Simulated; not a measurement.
A set of 12 reactions (ligand exchange), with CCSD(T)/CBS values in kJ/mol:

| reaction | ΔE |
| --- | --- |
| `N[SiH2][O][SnH3]` + NH₃ → `N[SiH2]N` + `[OH][SnH3]` | 71.2 |
| `O[Si@H](F)[Si@H](O)F` + H₂Se → `O[SiH](F)[SeH]` + `O[SiH2]F` | -100.1 |
| `C=NC[O][SbH2]` + `CCN` → `CC[NH][SbH2]` + `C=NCO` | 17.6 |
| `C=C(Br)N[SiH3]` + `[SiH3][NH][GeH3]` → `[SiH3][N]([SiH3])[GeH3]` + `C=C(N)Br` | -9.9 |
| `[CH3][AlH][B](C)F` + `O[SiH3]` → `CB(F)O[SiH3]` + `[CH3][AlH2]` | -190.8 |
| `[AsH2][InH2]` + CH₃OH → `CO[AsH2]` + `[InH3]` | 107.1 |
| `[SiH3]O[SiH2]S` + CH₃SH → `CS[SiH2]O[SiH3]` + H₂S | -2.3 |
| `[SiH3]C1[SiH2][Te]1` + `CO[SiH2]S` → `CO[SiH2]S[SiH3]` + `C1[SiH2][Te]1` | -49.1 |
| `C[Se][SiH2]Cl` + `O[SiH](O)S` → `O[SiH](O)S[SiH2]Cl` + `C[SeH]` | -2.2 |
| `CN[SiH](N)F` + H₂Se → `N[SiH](F)[SeH]` + CH₃NH₂ | 12.0 |
| `FB[SiH2]Cl` + `OBO` → `OBOBF` + `[SiH3]Cl` | -154.8 |
| `O[SiH]([SiH3])Cl` + PH₃ → `O[SiH]([SiH3])P` + HCl | 84.1 |

Program: an electronic-structure code. Geometries: PBE0-D4/def2-TZVP. ΔE: electronic, gas phase. CCSD(T)/CBS adds triple-zeta CCSD(T) − MP2 to the extrapolated MP2 energy (def2 sets, frozen cores). This one scheme is used for every species. DFT in def2-TZVPP. B3LYP here is the variant with VWN-RPA as its local correlation; programs differ in this. Elements past krypton have def2 core potentials. For As, Br, Ge, In, Sb, Se, Sn, Te outer-core shells are correlated without core-valence functions, which leaves a few kJ/mol of doubt a bond. Scalar relativity is left out up to krypton. Each species was taken in one conformer, which may not be the lowest.

Q: Give the mean, mean absolute and largest difference (level minus CCSD(T)/CBS, kJ/mol) for: PBE-D4, r2SCAN-D4, PBE0-D4, ωB97X-V, PBE, PBE0, B3LYP, MP2/def2-TZVPP, SCS-MP2/def2-TZVPP, CCSD(T)/def2-TZVPP, HF/def2-QZVPP, MP2/def2-QZVPP, HF/CBS(def2), CCSD/CBS(def2). (Best estimate.)

A: the program gave:
```
             level  mean  mean absolute  largest
            PBE-D4   1.1            7.5     17.3
         r2SCAN-D4  -1.1            2.8     -6.6
           PBE0-D4   0.1            4.3     10.2
           ωB97X-V  -0.5            4.0    -16.7
               PBE   1.8            7.8     17.2
              PBE0   0.6            4.9    -10.4
             B3LYP   0.7            4.7     -9.3
    MP2/def2-TZVPP  -2.3            3.1     -8.5
SCS-MP2/def2-TZVPP  -1.8            4.2    -12.2
CCSD(T)/def2-TZVPP  -0.7            2.3     -9.9
     HF/def2-QZVPP  -2.4            9.2    -23.1
    MP2/def2-QZVPP  -1.9            2.7    -10.1
      HF/CBS(def2)  -2.4            9.2    -23.2
    CCSD/CBS(def2)   0.1            1.2      2.7
```

The largest T1 diagnostic in the set is 0.014, for `C=NC[O][SbH2]` (customary mark 0.02).

CCSD(T)/CBS is a level of theory with its own doubt, and the functionals carry their triple-zeta basis error, so these figures describe this set and don't rank the functionals.

Wall-clock times of runs on species here (2 to 13 atoms): PBE-D4/def2-TZVPP single point (47 runs), 0.2 to 9.5 s each on 2 to 4 threads; r2SCAN-D4/def2-TZVPP single point (47 runs), 0.45 to 16 s each on 2 to 4 threads; wB97X-V/def2-TZVPP single point (47 runs), 0.45 to 27 s each on 2 to 4 threads; MP2/def2-QZVPP single point (33 runs), 4.3 to 39 s each on 2 to 4 threads, plus one NVIDIA H100 GPU for one of the runs; PBE0-D4/def2-TZVP relaxation (47 runs), 0.6 s to 3.7 min each on 2 to 4 threads, plus one NVIDIA H100 GPU for 2 of the runs; PBE0-D4/def2-TZVP vibrational analysis (38 runs), 1.5 s to 4 min each on 2 to 4 threads, plus one NVIDIA H100 GPU for 2 of the runs. They ran on various AMD EPYC, Arm Neoverse and Intel Xeon processors (where recorded). Some hosts and some GPUs were shared, so the times are rough. The program was a development build.
